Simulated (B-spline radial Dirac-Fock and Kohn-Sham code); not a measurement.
## Photoabsorption cross section of Rf by shell

System: neutral rutherfordium, [Rn] 5f14 6d2 7s2 (predicted ground configuration).

The run's input, task.json:

```json
{"items": [{
  "Z": 104,
  "q": 0,
  "cfg": [[1, 0, 2], [2, 0, 2], [2, 1, 6], [3, 0, 2], [3, 1, 6], [3, 2, 10], [4, 0, 2], [4, 1, 6], [4, 2, 10], [4, 3, 14], [5, 0, 2], [5, 1, 6], [5, 2, 10], [5, 3, 14], [6, 0, 2], [6, 1, 6], [6, 2, 2], [7, 0, 2]],
  "A": 267,
  "rrms": 5.9532,
  "do": ["binding", "quiet", "photo", "scan"],
  "hv": [21.22, 40.81, 60, 80, 100, 150, 200, 300, 400, 600, 800, 1000, 1253.6, 1486.9, 2000, 2984.4, 4000, 5414.7, 6000, 8047.8, 9251.7, 12000, 15000, 17479.3, 22162.9, 30000, 40000, 59318.2, 80000, 100000, 150000, 200000]
}]}
```

Command: `python xray_run.py task.json out`

These are calculated numbers from a B-spline atomic structure program; the model is Dirac-Hartree-Slater photoionisation with all multipoles and Dirac-Fock thresholds.

Computed thresholds (eV): K 156804.3, L1 30981.6, L2 29977.4, L3 22876.1, M1 8196.8, M2 7735.9, M3 6035.8, M4 5333.2, M5 5020.5, N1 2274.1, N2 2057.3, N3 1584.1, N4 1247.0, N5 1165.0, N6 720.0, N7 697.4, O1 551.2, O2 458.2, O3 333.8, O4 197.0, O5 178.5, O6 22.98, O7 20.08, P1 86.34, P2 55.10, P3 33.79, P4 4.85, P5 4.33, Q1 6.98.

```
photon energy (eV)  total (b)  K (%)  L (%)  M (%)  N (%)  O (%)  P (%)  Q (%)
             40.81  1.217e+07      –      –      –      –   29.1   69.9    1.0
                60  1.666e+07      –      –      –      –   60.9   38.9    0.3
                80  2.139e+07      –      –      –      –   86.0   13.9    0.1
               100  2.544e+07      –      –      –      –   93.0    6.9    0.1
               150  1.256e+07      –      –      –      –   95.5    4.4    0.1
               200  3.971e+06      –      –      –      –   92.8    7.0    0.1
               300     657100      –      –      –      –   80.3   19.2    0.4
               400     951200      –      –      –      –   91.4    8.4    0.2
               600  1.024e+06      –      –      –      –   95.5    4.4    0.1
               800  2.379e+06      –      –      –   66.2   32.4    1.3    0.0
              1000  3.588e+06      –      –      –   82.9   16.5    0.6    0.0
            1253.6  2.701e+06      –      –      –   83.7   15.7    0.6    0.0
            1486.9  2.066e+06      –      –      –   83.9   15.5    0.6    0.0
              2000  1.204e+06      –      –      –   83.8   15.5    0.7    0.0
            2984.4     515600      –      –      –   82.9   16.2    0.9    0.0
              4000     262600      –      –      –   82.0   16.9    1.0    0.0
            5414.7     395100      –      –   67.5   26.3    5.8    0.4    0.0
              6000     303800      –      –   66.9   26.7    6.0    0.4    0.0
            8047.8     178500      –      –   72.4   22.0    5.1    0.4    0.0
            9251.7     131600      –      –   73.6   21.0    4.9    0.5    0.0
             12000      68690      –      –   73.5   20.9    5.1    0.5    0.0
             15000      39170      –      –   73.3   20.9    5.2    0.6    0.0
           17479.3      26580      –      –   73.3   20.8    5.2    0.6    0.0
           22162.9      14470      –      –   73.3   20.7    5.3    0.7    0.0
             30000      21420      –   69.1   22.6    6.4    1.7    0.2    0.0
             40000      11860      –   73.5   19.4    5.5    1.4    0.2    0.0
           59318.2       4332      –   74.1   18.9    5.3    1.4    0.2    0.0
             80000       1990      –   74.3   18.7    5.3    1.4    0.2    0.0
            100000       1108      –   74.4   18.6    5.3    1.4    0.2    0.0
            150000      381.9      –   74.5   18.5    5.2    1.4    0.3    0.0
            200000      679.8   73.5   19.8    4.9    1.4    0.4    0.1    0.0
```
